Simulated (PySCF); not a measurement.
Isomers of C8H10N2Si. Computed, not measured: TDDFT CAM-B3LYP/def2-SVPD, vertical, gas phase, core orbitals frozen in the response (PySCF). Geometries: PBE0-D3(BJ)/def2-SVP; one conformer of each isolated species. Triplets are in the Tamm–Dancoff approximation. 'Strongest' means the level of largest summed f among the lowest 10 singlets; it needn't be the same kind of state in each.

Question: Rank by computed lowest triplet energy, lowest first.
A. `C=C(C)C#Cc1nccn1[SiH3]`
B. `[SiH3]Cc1cn2ccccc2n1`
C. `C#Cc1cn([SiH2]C2CC2)cn1`
D. `N#CC1([SiH2]n2cccc2)CC1`
E. `C#CCC(=C)c1cncn1[SiH3]`

Answer: A (2.92 eV), B (3.14 eV), E (3.29 eV), C (3.79 eV), D (4.11 eV).

```json
{"SMILES": "C=C(C)C#Cc1nccn1[SiH3]", "T1 (eV)": "2.92", "f (strongest)": "0.57", "α (au)": "146.2", "strongest (eV)": "4.46", "S1 (eV)": "4.46", "f (S1)": "0.567", "S1 mainly": "H→L (92%)"}
{"SMILES": "[SiH3]Cc1cn2ccccc2n1", "T1 (eV)": "3.14", "f (strongest)": "0.48", "α (au)": "138.9", "strongest (eV)": "6.21", "S1 (eV)": "4.39", "f (S1)": "0.105", "S1 mainly": "H→L (92%)"}
{"SMILES": "C#CCC(=C)c1cncn1[SiH3]", "T1 (eV)": "3.29", "f (strongest)": "0.29", "α (au)": "130.1", "strongest (eV)": "5.05", "S1 (eV)": "5.05", "f (S1)": "0.288", "S1 mainly": "H→L (97%)"}
{"SMILES": "C#Cc1cn([SiH2]C2CC2)cn1", "T1 (eV)": "3.79", "f (strongest)": "0.29", "α (au)": "131.7", "strongest (eV)": "5.60", "S1 (eV)": "5.60", "f (S1)": "0.290", "S1 mainly": "H→L (81%)"}
{"SMILES": "N#CC1([SiH2]n2cccc2)CC1", "T1 (eV)": "4.11", "f (strongest)": "0.06", "α (au)": "122.4", "strongest (eV)": "6.58", "S1 (eV)": "5.94", "f (S1)": "0.004", "S1 mainly": "H→L+1 (74%)"}
```

H and L stand for HOMO and LUMO.

- `C=C(C)C#Cc1nccn1[SiH3]`: Löwdin shares by element: HOMO carbon 54% or more (atoms not listed hold the other 46%); LUMO carbon 56% or more (atoms not listed hold the other 44%).
- `[SiH3]Cc1cn2ccccc2n1`: Löwdin shares by element: HOMO carbon 47% or more, nitrogen 12% or more (atoms not listed hold the other 41%); LUMO carbon 55% or more, nitrogen 11% or more (atoms not listed hold the other 34%).
- `C#CCC(=C)c1cncn1[SiH3]`: Löwdin shares by element: HOMO carbon 69% or more (atoms not listed hold the other 31%); LUMO carbon 60% or more (atoms not listed hold the other 40%).
- `C#Cc1cn([SiH2]C2CC2)cn1`: Löwdin shares by element: HOMO carbon 70% or more (atoms not listed hold the other 30%); LUMO carbon 46% or more, nitrogen 12% or more (atoms not listed hold the other 42%).
- `N#CC1([SiH2]n2cccc2)CC1`: Löwdin shares by element: HOMO carbon 84% or more (atoms not listed hold the other 16%); LUMO silicon 20%, carbon 16% or more, hydrogen 9% or more, nitrogen 9% or more (atoms not listed hold the other 46%).

Time and hardware: 5 timed runs behind this (TDDFT CAM-B3LYP/def2-SVPD; inputs of 21 atoms) needed 2 to 5.1 min of wall time each (median 2.3 min), on one thread of Arm Neoverse N1 or Arm Neoverse V2. The hosts were shared with other jobs, which can slow a run.
